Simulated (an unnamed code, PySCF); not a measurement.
Species: sulfur dioxide, SO₂, charge 0, multiplicity 1. 
Geometry from a B3LYP-D3(BJ)/def2-TZVP (unnamed code) optimisation:
SMILES: O=[S+][O-]
```xyz
3

S      0.0030    -0.0061     0.3657
O      0.0167     1.2445    -0.3451
O     -0.0228    -1.2322    -0.3863
```
Charge 0, spin multiplicity 1.

Wanted: vertical triplet-singlet gap (E(triplet) - E(singlet); each state is the SCF solution reached for its spin; for the triplet the Hartree-Fock reference is unstable and T1 is 0.025; for the singlet the Hartree-Fock reference is unstable and T1 is 0.021), in eV. Frozen core in correlated methods unless marked; unrestricted references for open shells; no spin-orbit coupling. Non-relativistic. 

```csv
level,program,vertical triplet-singlet gap (eV)
HF/aug-cc-pV(Q+d)Z,unnamed code,2.43
RI-HF/aug-cc-pV(T+d)Z,unnamed code,2.44
SVWN5/def2-TZVPD,unnamed code,3.28
PBE/def2-TZVPD,unnamed code,3.13
r2SCAN/def2-TZVPD,unnamed code,2.97
B3LYP/def2-TZVPD,unnamed code,3.13
PBE0/def2-TZVPD,unnamed code,3.06
BHLYP/def2-TZVPD,unnamed code,3.03
M06-2X/def2-TZVPD,PySCF,3.30
CAM-B3LYP/def2-TZVPD,unnamed code,3.16
wB97M-V/def2-TZVPD,unnamed code,3.40
wB97X-V/def2-TZVPD,unnamed code,3.24
B2PLYP/def2-TZVPD,unnamed code,3.32
RI-MP2/aug-cc-pV(T+d)Z,unnamed code,4.38
RI-MP2/aug-cc-pV(Q+d)Z,unnamed code,4.41
CCSD/aug-cc-pV(D+d)Z,unnamed code,3.32
CCSD/aug-cc-pV(T+d)Z,unnamed code,3.35
CCSD(T)/aug-cc-pV(D+d)Z,unnamed code,3.40
CCSD(T)/aug-cc-pV(T+d)Z,unnamed code,3.44
```
